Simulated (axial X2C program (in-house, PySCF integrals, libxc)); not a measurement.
# DsS: from the spin-free to the two-component result

All values were computed with an axial X2C code built on PySCF integrals. Spin-free means the one-electron spin-free X2C Hamiltonian; two-component (2c) means X2C with spin–orbit coupling and atomic mean-field two-electron Coulomb and Gaunt terms, so the difference of the two also holds small scalar two-electron terms. Basis: Ds dyall-cv3z [14s16p12d9f4g], S dyall-av3z [9s8p3d2f] (cores contracted in-house); Gaussian nuclei, density fitting, unrestricted open shells. Masses: Ds 281 u (mass number), S 31.972 u.

Spin-free state: M_S = 1, Λ = 0 (beyond evenly filled blocks: π+α, π-α); fragments Ds + S.

| level | Re (Å) | ωe (cm⁻¹) | De (eV) | μ (D) |
| --- | --- | --- | --- | --- |
| PBE0 | 2.066 | 592.6 | 3.741 | -0.78 |
| PBE | 2.090 | 556.5 | 4.305 | -0.43 |

Dipoles are positive if S is the positive end.

Two-component determinant lowest at the distance of the search:

Ω = 0 (closed shell); fragments Ds + S.

```json
{"level": "PBE0", "Re (Å)": "2.068", "ωe (cm⁻¹)": "576.9", "De (eV)": "3.420", "μ (D)": "-0.44"}
{"level": "PBE", "Re (Å)": "2.095", "ωe (cm⁻¹)": "538.3", "De (eV)": "3.994", "μ (D)": "-0.20"}
```

(1) From the two tables, how do the constants change at the PBE0 level (2c against spin-free)?

Occupations by symmetry block were frozen at the best pattern of an incomplete PBE0 search. Closed shells are restricted here (equal orbitals for both partners); the stretched side of such a curve lies too high. Dissociation energies refer to the lowest single-determinant-based atoms at the same level and basis. A 2c atom that is not at its ground J level misses part of its spin–orbit lowering, and De is too large by that part (0.04 eV or less for light atoms). This holds for PBE0, PBE. PBE0 can misorder states that lie within some tenths of an eV, so this need not be the ground state of the molecule. The nearest other spin-free determinant of the search, M_S = 0, Λ = 2, lies 0.64 eV up at the distance of the search. Without a current term, density functionals place determinants with orbital angular momentum somewhat too high. The 2c closed shell (π1/2)² is the Ω = 0⁺ component of the spin-free π² triplet, mixed with the ¹Σ⁺ state; no single spin-free determinant represents it.

## Answers

(1) At the PBE0 level Re increases by 0.002 Å and ωe goes down by 15.7 cm⁻¹; De is not compared, since the atomic limits differ or miss part of their spin–orbit lowering.

Timing: 4 timed runs behind this (inputs of 2 atoms) took 4.8 to 15 s of wall time each, on one thread of Arm Neoverse V2. The hosts were shared with other jobs, which can slow a run.
